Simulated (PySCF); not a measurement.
Static response to an electric field

Compound: C3H4ClN3.
Structure used (GFN2-xTB), in Å, numbered top down from 1:
```
atom  x, y, z in Å
C1    -1.6521    0.0070   -0.0707
N2    -0.2449   -0.2550   -0.0366
N3     0.2561   -1.4792   -0.1292
N4     1.5317   -1.4181   -0.0695
C5     1.9171   -0.1389    0.0651
C6     0.7735    0.6329    0.0892
Cl7    0.5044    2.3074    0.2328
H8    -2.1585   -0.9486   -0.1854
H9    -1.8959    0.6590   -0.9107
H10   -1.9703    0.4876    0.8555
H11    2.9442    0.1484    0.1336
```

Level: B3LYP/def2-SVPD (PySCF), static field, nuclei fixed, core orbitals frozen in the response. The polarisability tensor in these axes (au):

```
x   76.71 -2.76  1.03
y   -2.76 81.95  3.23
z    1.03  3.23 46.27
```

Question: What are the eigenvalues, a third of the trace, and Δα (Δα² = ½Σ(αi − αj)² over the three pairs)?

Answer: Principal values 45.93, 75.69 and 83.31 au; mean 68.31 au = 10.12 Å³ = 11.26 × 10⁻⁴⁰ C²·m²/J; Δα = 34.21 au (50 % of the mean).

Question: What is the dipole moment, and where does it point?

Answer: (-2.12, 2.89, 0.18) D, 3.59 D in size, pointing from the negative to the positive side. Measured along this direction, the outermost atoms are N4 at the negative end and H9, H10 and Cl7 at the positive end.

Question: In a dilute gas of rigid molecules at 500 K, how does the orientational term μ²/3kT compare with the electronic polarisability?

Answer: In Gaussian units μ²/3kT = 62.31 Å³ against 10.12 Å³, a ratio of 6.16; the Debye molar polarisation (4π/3)N_A(α + μ²/3kT) is 182.7 cm³/mol, leaving out the vibrational part.

Question: Along which axes do the principal values lie, and how far do the nuclei extend along each?

Answer: Largest value along (-0.37, 0.92, 0.07), where the nuclei span 3.85 Å; middle along (0.93, 0.37, 0.07), 5.15 Å; least along (-0.04, -0.09, 0.99), 1.78 Å. The strongest response doesn't lie along the longest of the three spans.

Question: In TDDFT the mean static polarisability is Σ f/ω² over all singlet excitations (ω in hartree). How much of it do the 8 lowest give? Their energies (eV) and oscillator strengths: 5.54, 0.0045; 6.25, 0.0003; 6.38, 0.1467; 6.60, 0.0011; 6.68, 0.0066; 6.76, 0.0000; 6.96, 0.0238; 7.00, 0.0032.

Answer: They add up to 3.32 au, 4.9 % of the 68.31 au; the largest single term is 2.67 au, from the state at 6.38 eV. Terms in order: 0.11, 0.00, 2.67, 0.02, 0.11, 0.00, 0.36, 0.05 au. Higher excitations give the rest. The strengths listed sum to 0.186.

Geometry: GFN2-xTB; no solvent, vibrations or thermal averaging.

Time and hardware: the TDDFT B3LYP/def2-SVPD run behind this (11 atoms in its input) took 27 s of wall time on one thread of Arm Neoverse V2, with a peak memory of 0.72 GiB. The host was shared with other jobs.
